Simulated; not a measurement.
A nudged elastic band was laid between two geometries of BF$_{2}$H$_{4}$NSi (9 atoms, charge 0, multiplicity 1).

Level of theory: RKS r2SCAN-D4/def2-mTZVP.

```yaml
movable_images: 7
climbing_image: yes
spring: 5.0 eV/Å²
optimiser: quadratic models (default)
start_path: IDPP
force_threshold: 0.05 eV/Å
iteration_limit: 60
end_points: relaxed
```

First end point:

```xyz
9
Properties=species:S:1:pos:R:3
F -2.303 0.272 1.436
B -1.479 0.061 0.403
N -0.085 0.073 0.619
Si 1.145 -0.145 -0.579
F 1.719 1.270 -1.079
H -1.949 -0.138 -0.676
H 0.212 0.263 1.574
H 2.284 -0.872 0.023
H 0.544 -0.830 -1.739
```

Last end point:

```xyz
9
Properties=species:S:1:pos:R:3
F -1.968 0.168 -0.775
B -1.483 0.112 0.472
N -0.090 -0.035 0.650
Si 1.134 -0.134 -0.579
F 1.627 1.331 -1.018
H -2.245 0.183 1.387
H 0.225 -0.043 1.614
H 2.302 -0.828 0.006
H 0.586 -0.799 -1.774
```

Task: What changes between the two ends?

Result: No bond is made or broken. The dihedral F1–B2–N3–Si4 goes from -179 to 1°.

Task: What energy profile does the band end with?

Result: The forces met the threshold. The highest image is number 4 of 0 to 8, 0.81 eV above the first end and 0.79 eV above the last; the last end lies 0.02 eV above the first. A vibrational analysis at the climbing image gives one clearly imaginary mode, 488i cm⁻¹: a first-order saddle point.

```tsv
image	path coordinate (Å)	energy (eV)	dihedral F1–B2–N3–Si4 (°)
0	0.00	0.00	-179
1	0.58	0.06	-157
2	1.15	0.26	-129
3	1.73	0.59	-103
4	2.31	0.81	-84
5	2.87	0.59	-68
6	3.43	0.26	-45
7	3.99	0.07	-18
8	4.55	0.02	1
```

Task: What is the geometry of the highest image?

Result: 
```xyz
9
Properties=species:S:1:pos:R:3:forces:R:3
F -2.170 0.946 0.522 0.03 -0.02 0.00
B -1.511 -0.202 0.378 -0.04 0.03 -0.01
N -0.079 -0.252 0.581 0.03 -0.03 0.02
Si 1.169 0.126 -0.534 -0.03 -0.01 0.00
F 1.590 1.680 -0.521 0.01 0.02 -0.01
H -2.178 -1.147 0.072 0.01 0.00 0.00
H 0.221 -0.402 1.540 -0.01 0.01 0.00
H 2.385 -0.629 -0.164 0.00 0.00 0.00
H 0.663 -0.167 -1.892 0.00 0.00 0.00
```

Task: What are the harmonic wavenumbers there?

Result: 488i, 59, 118, 234, 299, 501, 654, 763, 806, 868, 942, 959, 961, 1105, 1135, 1251, 1351, 2264, 2272, 2617, 3535 cm⁻¹.

Time of the run: 88 s on 2 threads of AMD EPYC 9R14 (Zen 4), on a shared host, peak memory 0.18 GiB.
